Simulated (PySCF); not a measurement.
## Löwdin shares of the frontier orbitals

Species: C2H9NSSi3.
Z-matrix (Å and degrees, GFN2-xTB geometry), rows numbered from 1:
```
Si
C   1  1.9005
C   2  1.3003  1  111.74
S   3  1.5691  2  171.44  1     6.62
N   2  1.4019  1  122.43  3  -175.86
Si  5  1.7505  2  113.85  1   162.01
Si  5  1.7401  2  120.14  1   -26.17
H   1  1.4654  2  109.10  3  -121.64
H   1  1.4652  2  108.77  3   117.58
H   1  1.4602  2  107.69  3    -1.79
H   6  1.4626  5  106.49  2   -53.12
H   6  1.4564  5  106.22  2  -172.89
H   6  1.4645  5  109.37  2    66.73
H   7  1.4663  5  108.96  2    60.74
H   7  1.4570  5  105.38  2  -179.84
H   7  1.4670  5  109.93  2   -60.11
```

Level of theory: TDDFT PBE0/def2-SVPD, vertical, gas phase, core orbitals frozen in the response in PySCF.

Kohn–Sham orbitals with the atoms that hold most of them (Löwdin shares over 4%, at most four atoms; ? is withheld):

| orbital | ε (eV) | atoms |
| --- | --- | --- |
| HOMO-3 | -9.67 | Si6 20%, H12 15%, Si7 9%, H11 9% |
| HOMO-2 | -8.69 | S4 39%, C3 21%, N5 10%, C2 7% |
| HOMO-1 | -8.32 | ? |
| HOMO | -5.82 | S4 35%, N5 19%, C3 18%, C2 17% |
| LUMO | ? | ? |
| LUMO+1 | -0.07 | C3 15%, S4 14%, Si7 12%, C2 12% |
| LUMO+2 | 0.02 | Si7 16%, C3 13%, Si6 12%, S4 12% |

**Question.** Give the leading atoms of the LUMO.

**Answer.** S4 (bonded to C) 36%; C3 (bonded to C and S) 33%; C2 (bonded to C, N and Si) 9%; Si1 (bonded to C and 3 H) 6%. By element: carbon 42%, sulfur 36%, silicon 6% or more.

**Question.** Which atoms hold the HOMO-1, and with what shares?

**Answer.** N5 (bonded to C and 2 Si) 24%; S4 (bonded to C) 22%; C2 (bonded to C, N and Si) 10%; C3 (bonded to C and S) 10%. By element: nitrogen 24%, sulfur 22%, carbon 20%.

**Question.** What is the LUMO energy, and the HOMO–LUMO gap?

**Answer.** ε(LUMO) = -2.54 eV; the gap is 3.28 eV (0.1207 hartree).

**Question.** The HOMO–LUMO gap is 3.28 eV. Where does the response calculation put the lowest singlet, and from which orbitals?

**Answer.** S1 is at 1.69 eV (f = 0.0001), 1.60 eV below the gap, made of HOMO→LUMO (99%). Without the coupling terms of the response equations the lowest excitation would equal the gap.

**Question.** Give energy, strength and leading configuration of S1 and S2, and follow the Löwdin shares of the leading atoms from the occupied to the empty orbital.

**Answer.** 
- S1 (1.69 eV, f 0.0001), HOMO→LUMO (99%): S4 35% → 36%, N5 19% → at most 7%, C3 18% → 33%
- S2 (4.41 eV, f 0.0014), HOMO-1→LUMO (81%): N5 24% → at most 7%, S4 22% → 36%, C3 10% → 33%

Löwdin shares depend on the basis, the more so with diffuse functions.

The TDDFT PBE0/def2-SVPD run behind this (16 atoms in its input) took 54 s (wall time) on one thread of Arm Neoverse V2, with a peak memory of 0.96 GiB. The host was shared, so the time is rough.
